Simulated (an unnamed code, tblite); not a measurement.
Removing and adding an electron: Cu(NCMe)(OH) (C₂H₄CuNO). Charge 0, multiplicity 1. Geometry: r2SCAN-D4/def2-SVP. The unnamed code, gas phase; energy differences of separate SCF runs; the oxidised species was run as a doublet alone; the reduced species was run as a doublet alone.

```xyz
9

Cu    0.553   -2.065   -0.408
N     0.029   -0.388   -0.089
C    -0.304    0.711    0.122
C    -0.718    2.072    0.384
H    -1.816    2.148    0.351
H    -0.297    2.755   -0.371
H    -0.374    2.394    1.379
O     0.989   -3.741   -0.741
H     1.937   -3.887   -0.627
```

The xTB rows come from tblite.

Question: Estimate orbital energies and vertical ionisation energies and electron affinities at: GFN1-xTB; GFN2-xTB; PBE-D4/def2-TZVP; PBE-D4/def2-TZVPD; r2SCAN-D4/def2-TZVP; r2SCAN-D4/def2-TZVPD; PBE0-D4/def2-TZVP; PBE0-D4/def2-TZVPD.

Answer: 
| level | −HOMO (eV) | vertical IE (eV) | −LUMO (eV) | vertical EA (eV) | HOMO–LUMO gap (eV) | IE − EA (eV) | remarks |
| --- | --- | --- | --- | --- | --- | --- | --- |
| GFN1-xTB | 9.77 | 12.80 | 7.51 | 4.05 | 2.25 | 8.75 | – |
| GFN2-xTB | 9.09 | 12.79 | 7.05 | 3.32 | 2.04 | 9.46 | – |
| PBE-D4/def2-TZVP | 4.48 | 7.96 | 1.63 | – | 2.85 | – | – |
| PBE-D4/def2-TZVPD | 4.67 | – | 1.74 | -0.33 | 2.93 | – | HOMO above zero (-1 doublet) |
| r2SCAN-D4/def2-TZVP | 4.63 | 7.85 | 1.43 | – | 3.20 | – | – |
| r2SCAN-D4/def2-TZVPD | 4.78 | – | 1.52 | -0.43 | 3.26 | – | HOMO above zero (-1 doublet) |
| PBE0-D4/def2-TZVP | 5.78 | 7.86 | 0.73 | – | 5.04 | – | – |
| PBE0-D4/def2-TZVPD | 5.94 | – | 0.85 | -0.37 | 5.09 | – | HOMO above zero (-1 doublet) |

   A HOMO above zero means that the electron is unbound at that level or that self-interaction error raises the level; the energy of removing that electron tells which. Raw xTB energy differences between charge states are shifted by several eV; the methods need an empirical correction for them. A negative affinity means that the extra electron isn't bound; its size then hangs on the basis.

Run times (inputs of 9 atoms), wall time on Intel Xeon 6975P-C: r2SCAN-D4/def2-TZVP single point in the unnamed code (2 runs), 1.6 to 3.4 s each on 4 threads; PBE0-D4/def2-TZVP single point in the unnamed code (2 runs), 1.4 to 6.5 s each on 4 threads; r2SCAN-D4/def2-TZVPD single point in the unnamed code (2 runs), 2.3 to 12 s each on 4 threads. The times give a sense of scale, and aren't a controlled comparison. The hosts were shared with other jobs. The unnamed code was a development build.
